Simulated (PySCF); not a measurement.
**Ions at one geometry of RaCl2**

PySCF 2.14.0, RKS PBE0, Ra CRENBL with ECP78, Cl def2-SVP; non-relativistic Hamiltonian with scalar-relativistic core potentials where named; density fitting; no spin-orbit coupling; singlets restricted, open shells unrestricted. The geometry is relaxed for charge 0, singlet, vacuum:

```xyz
3

Ra    0.0000    0.0000   -0.3197
Cl    2.5253    0.0000    0.9422
Cl   -2.5253    0.0000    0.9422
```

Energies count from the relaxed state; an electron taken off or put on is at rest in vacuum. Charges and spins are Mulliken's.

```json
{"state": "charge 0, singlet, vacuum", "energy (eV)": "0.00", "spin squared": "0.00", "charge on Ra1 (e)": "1.05", "spin on Ra1 (e)": "0.00", "dipole about the centre of mass (D)": "7.54"}
{"state": "charge -1, doublet, vacuum", "energy (eV)": "-1.03", "spin squared": "0.75", "charge on Ra1 (e)": "0.13", "spin on Ra1 (e)": "1.00", "dipole about the centre of mass (D)": "0.42"}
```

What does the state charge +1, doublet, vacuum give?

energy (eV) 9.18, spin squared 0.76, charge on Ra1 (e) 1.37, spin on Ra1 (e) -0.03, dipole about the centre of mass (D) 4.12.

With an electron taken off (doublet) the charges change, summed by element, by Ra +0.32 e, Cl +0.68 e. The vertical ionisation energy is 9.18 eV, against −ε(HOMO) = 7.14 eV of the relaxed state. The level lies 2.0 eV too high, as is usual for semilocal functionals and global hybrids, which keep a self-interaction error.

With an electron put on (doublet) the charges change, summed by element, by Ra -0.92 e, Cl -0.08 e. The vertical electron affinity is 1.03 eV, against −ε(LUMO) = 2.13 eV of the relaxed state. The basis has no diffuse functions, which an added electron needs. The added electron's level lies above zero.

Open shells may have lower solutions than those found.

Time and hardware: 4 timed runs behind this (inputs of 3 atoms) needed 0.9 to 80 s of wall time each, on 2 threads of Arm Neoverse V2. The hosts were shared, so the times are rough.
